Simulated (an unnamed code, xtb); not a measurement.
One start relaxed at several levels (xtb for GFN2-xTB, else the unnamed code in def2-SVP; the unnamed code runs restricted): Si(Vi)(OMe)3, start shape: trigonal monopyramidal, O at the apex.

```xyz
21

C      2.8262    -1.1319    -0.4684
C      1.6000    -1.6186    -0.3633
Si     0.0006    -0.6443    -0.5721
O     -1.3063    -1.0032     0.3547
C     -2.6492    -0.7061     0.0900
O     -0.0850     0.5490    -1.6674
C     -0.2027     1.9271    -1.4410
O      0.5015     0.4175     0.5455
C      0.2561     0.4260     1.9243
H      2.9865    -0.0918    -0.6927
H      3.7074    -1.7414    -0.3344
H      1.4897    -2.6742    -0.1365
H     -3.2411    -1.0738     0.9285
H     -2.7969     0.3717    -0.0168
H     -2.9810    -1.1905    -0.8321
H      0.7210     2.3209    -1.0141
H     -1.0256     2.1468    -0.7571
H     -0.3939     2.4048    -2.4038
H     -0.8149     0.5157     2.1227
H      0.7798     1.2857     2.3445
H      0.6280    -0.4893     2.3895
```
Charge 0, spin multiplicity 1.

Bonds are judged by distance (1.2 times the sum of covalent radii, 1.32 for bridging hydrogen, 1.5 where pieces are held stiffly; atoms across a flat four-ring of two O, N, S or halogen bridges, and doubly bridged s-block atoms, are not joined).

| level | first stationary point | lowering from it (kcal/mol) | final structure | point group | C–C bonds (Å) | C–O bonds (Å) | C–Si bonds (Å) | lowest mode (cm⁻¹) | rough cost (core-s, shared machine) |
|---|---|---|---|---|---|---|---|---|---|
| GFN2-xTB | minimum | 0.0 | same bonds, four-coordinate with largest angles of 116° and 115° | C1 | 1.324 | 1.401 to 1.403 | 1.885 | 43 | - |
| PBE | minimum | 0.0 | same bonds, tetrahedral | C1 | 1.350 | 1.414 to 1.418 | 1.863 | 46 | 1000 |
| PBE0 | minimum | 0.0 | same bonds, tetrahedral | C1 | 1.339 | 1.400 to 1.404 | 1.854 | 46 | 3000 |

PBE0: Another start of this set ends 0.22 kcal/mol lower at this level (tetrahedral; that end against this one: another conformation, C–C–Si–O torsions 2/116/126° against 21/97/145°; C1).
